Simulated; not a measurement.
**Computed against measured: atomisation enthalpy at 298 K**

10 molecules holding an element past argon; the atomisation enthalpy at 298 K in kJ/mol, computed less measured. Shapes, held fixed at every level: PBE0-D4/def2-TZVP. Thermal terms are harmonic and unscaled (PBE0-D4/def2-TZVP); the spin-orbit lowering of the free atoms is taken from their spectra. Programs: an electronic-structure code. Measured values: Active Thermochemical Tables, CRC Handbook of Chemistry and Physics, NIST-JANAF tables.

Levels: A = HF/def2-SVP; B = SPW92/def2-TZVPP; C = CCSD/def2-TZVPP.

```tsv
molecule	from tabulated heats	A	B	C
AsBr3 (arsenous tribromide)	768	-442	+226	-108
AsF3 (SMILES F[As](F)F)	1326	-598	+353	-83
SbBr3 (antimony bromide)	792	-418	+212	-104
CBr2Cl2 (dibromodichloromethane)	1180	-593	+340	-133
CBrClF2 (SMILES FC(F)(Cl)Br)	1551	-631	+433	-125
SiHI3 (triiodosilane)	1063	-404	+192	-79
C2H3Br (vinyl bromide)	2126	-589	+331	-97
C2H3BrO (SMILES CC(=O)Br)	2639	-808	+474	-140
C2H5I (iodoethane)	2638	-691	+367	-99
C3H7I (2-iodopropane)	3824	-980	+530	-144
```

(1) Which level does best on this set, which worst, and which err to one side?

Answers

(1) 
```
           level                   kind  mean error  mean absolute error  worst case
     HF/def2-SVP           Hartree–Fock      -615.4                615.4       C3H7I
SPW92/def2-TZVPP                    LDA      +345.8                345.8       C3H7I
 CCSD/def2-TZVPP  coupled cluster or CI      -111.2                111.2       C3H7I
```

On this set CCSD/def2-TZVPP has the smallest mean absolute error and HF/def2-SVP the largest. HF/def2-SVP is too low in 10 of 10; SPW92/def2-TZVPP is too high in 10 of 10; CCSD/def2-TZVPP is too low in 10 of 10. The heats of AsBr3, SbBr3, C2H3BrO, C3H7I come from older tables and can be uncertain by 10 kJ/mol or more. The molecules' own spin-orbit binding is left out, so errors for heavy halides read too negative. The tabulated values of AsF3, SiHI3 are in doubt (older tables, estimates, or at odds with other calculations) and kept here. Over the 8 molecules whose values aren't doubted the mean absolute errors are A 644.0; B 364.1; C 118.8. For HF/def2-SVP and SPW92/def2-TZVPP the error grows with the size of the molecule. Hartree–Fock lacks correlation and underbinds. Correlated wave functions converge slowly with the basis. CCSD also lacks the triples, which bind further. For atoms past krypton def2 sets carry core potentials with scalar relativity. Relativity is left out for As, Br. Outer-core shells of As, Br, I, Sb are correlated, in sets that cover them unevenly. The set is small.

Cost: 40 timed runs behind this (inputs of 4 to 11 atoms) took 0.45 s to 2.6 min of wall time each (median 10 s), on 2 to 4 threads of various Arm Neoverse and Intel Xeon processors (where recorded). Launch command of the longest: `dft run in.yaml --threads 4 --pin off --events-out ev --progress --plain --max-ram 10444MiB`. Some hosts were shared with other jobs. The program was a development build.
